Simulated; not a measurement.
Reactions of H$_{4}$SSn, SMILES `[SH][SnH3]`.

Gas-phase electronic energies from the program, PBE0-D4/def2-TZVP geometries. CCSD(T)/CBS is the MP2 limit (def2-TZVPP, def2-QZVPP) plus CCSD(T) − MP2 in def2-TZVPP, frozen cores. This one scheme is used for every species. def2 core potentials past Kr. For Ge, Sb, Sn outer-core shells are correlated without core-valence functions, which leaves a few kJ/mol of doubt a bond. Scalar relativity is left out up to krypton. One conformer a species, not always the lowest.

```tsv
reaction	CCSD/CBS(def2) (kJ/mol)	CCSD(T)/CBS(def2) (kJ/mol)
`[SH][SnH3]` + `CBNCF` → `[F][SnH2][SH]` + `CBNC`	-121	-122
`[SH][SnH3]` + `N[SiH](O)[SbH2]` → `N[SiH](O)[SnH3]` + `[SH][SbH2]`	30	30
`[SH][SnH3]` + H₂O → `[OH][SnH3]` + H₂S	47	47
`[SH][SnH3]` + `CCS` → `CC[S][SnH3]` + H₂S	2	0
`[SH][SnH3]` + `CO[SiH2]N` → `N[SiH2][O][SnH3]` + CH₃SH	-20	-21
`[SH][SnH3]` + `B[SiH](Cl)BN` → `B[SiH](Cl)[SnH3]` + `NBS`	-31	-41
`[SH][SnH3]` + `C[O][GeH2][AlH2]` → `C[O][SnH2][SH]` + `[AlH2][GeH3]`	-9	-10
`[SH][SnH3]` + `BSCS` → `[SH][SnH2][SH]` + `BSC`	-123	-122
`[SH][SnH3]` + `C[NH][AlH][OH]` → `C[NH][SnH3]` + `[OH][AlH][SH]`	47	45
`[SH][SnH3]` + `BC(=C)C[SiH3]` → `[SiH3][CH2][SnH2][SH]` + `BC=C`	-37	-37
```

Largest T1 diagnostic: 0.014, for `BSC`.

Wall times of runs on species here (3 to 14 atoms): PBE0-D4/def2-TZVPP single point (30 runs), 0.2 to 4.6 s each; PBE0-D4/def2-TZVP vibrational analysis (22 runs), 0.8 s to 5.3 min each. They ran on 2 to 4 threads of various AMD EPYC, Arm Neoverse and Intel Xeon processors (where recorded). Some hosts were shared with other jobs. The program was a development build.
